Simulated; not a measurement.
`C[O][GeH]([CH3])[SeH]` + `OCOB[SiH3]` → `C[O][GeH]([CH3])[SiH3]` + `OCOB[SeH]`  (redistribution)

Program: an electronic-structure code. Geometries: PBE0-D4/def2-TZVP. ΔE: electronic, gas phase. CBS: MP2 limit from def2 TZ/QZ plus the TZ coupled-cluster correction, frozen cores. For Ge, Se outer-core shells are correlated without core-valence functions, which leaves a few kJ/mol of doubt a bond. Scalar relativity is left out up to krypton. Each species was taken in one conformer, which may not be the lowest.

| species | MP2/def2-TZVPP energy (Eh) |
| --- | --- |
| `C[O][GeH]([CH3])[SeH]` | -4631.70705 |
| `OCOB[SiH3]` | -506.27519 |
| `C[O][GeH]([CH3])[SiH3]` | -2521.79172 |
| `OCOB[SeH]` | -2616.20139 |

Work out ΔE.

ΔE = (-2521.79172) + (-2616.20139) − (-4631.70705) − (-506.27519) = -0.01087 Eh = -6.8 kcal/mol. CCSD(T)/CBS gives -6.9 kcal/mol.

Largest T1 diagnostic among the species: 0.014.

The D4 term adds +0.9 kcal/mol with B3LYP and +0.4 kcal/mol with PBE0; it sums over pairs of atoms, weighted by their polarisabilities, and B3LYP, whose exchange is more repulsive, gets the larger term. In def2-TZVPP, CCSD(T) changes the Hartree–Fock value by −1.0 kcal/mol (the triples alone add −0.1 kcal/mol) and MP2 changes it by −1.3 kcal/mol.

B3LYP here is the variant with VWN-RPA as its local correlation; programs differ in this.

Wall-clock times of runs on species here: PBE0-D4/def2-TZVP vibrational analysis (2 runs), 2.2 to 4.6 min each. They ran on 2 to 4 threads of Arm Neoverse V2 (where recorded), plus one NVIDIA H100 GPU for one of the runs. Some shared hosts and GPUs; development build.
